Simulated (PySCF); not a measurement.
# Solvent effects on NMR parameters

Atom-mapped SMILES (the numbers label the heavy atoms): `[CH3:1][c:2]1[cH:3][c:4]([CH3:5])[cH:6][c:7]([F:8])[cH:9]1` (H(Xn): hydrogen on atom n).

GIAO PBE0/pcSseg-1 in PySCF 2.14.0 with density-fitted response routines on one PBE0-D3(BJ)/def2-SVP conformer, non-relativistic, equivalent nuclei averaged. Solvents enter as an IEF-PCM continuum (benzene with ε = 2.3, dichloromethane with ε = 8.9) around the gas-phase geometry. Shifts are referred to TMS, CFCl3 computed in the same medium.

In benzene, δ in ppm: C7 170.8, C2/C4 146.5, C3 130.8, C6/C9 118.2, C1/C5 23.4, F8 -116.4, H(C3) 6.94, H(C6)/H(C9) 6.86, H(C1)/H(C5) 2.39. Dipole moment 2.12 D.

(1) How does each δ change in the more polar medium?

(2) Which nuclei move most (in ppm), and what does the model miss?

Results:

(1) 
```csv
atoms,environment,"Δδ, dichloromethane"
C7,aromatic carbon bearing fluorine,+0.2
C2/C4,substituted aromatic carbon,+1.2
C3,aromatic CH,+0.8
C6/C9,aromatic CH,+0.2
C1/C5,methyl carbon on an aromatic ring,+0.2
F8,aryl fluorine,-1.5
H(C3),hydrogen on an aromatic CH,+0.13
H(C6)/H(C9),hydrogen on an aromatic CH,+0.09
H(C1)/H(C5),hydrogen on a methyl carbon on an aromatic ring,+0.04
```

Changes are relative to benzene. The dipole moment becomes 2.33 D in dichloromethane.

(2) F8 (aryl fluorine, -1.5 ppm) in dichloromethane. A continuum only polarises the solute; specific hydrogen bonds, the anisotropy of aromatic solvents and changes of geometry or conformer are outside it.

Timing: of two timed runs behind this (PBE0/pcSseg-1 NMR shielding; inputs of 18 atoms), the shorter took 60 s of wall time and the longer 76 s, on one thread (processor not recorded).
